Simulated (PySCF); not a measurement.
CaCl₂, SMILES [Cl][Ca][Cl]. Heavy atoms are numbered as in [Ca:1]([Cl:2])[Cl:3].

Coordinates come from a B3LYP-D3(BJ)/def2-TZVP optimisation. The isomer is the one that the SMILES or the coordinates give; other isomers of the formula were not compared.

These are B3LYP/def2-TZVPD (PySCF) values and carry that method's errors.

Mulliken values depend strongly on the basis, most of all with diffuse functions as here. ESP charges are fitted to the potential on shells at 1.4 to 2.0 van der Waals radii. Atomic charges (e), one atom of each kind:

```csv
atom,ESP fit,IAO,meta-Löwdin,Mulliken
Ca1,(withheld),1.82,1.66,1.36
Cl2,(withheld),-0.91,-0.83,-0.68
```

Task: Complete the blanks. (An estimate is asked for; the answer gives what the named calculation found.)

Result: 
- Ca1, ESP fit: 1.07
- Cl2, ESP fit: -0.53
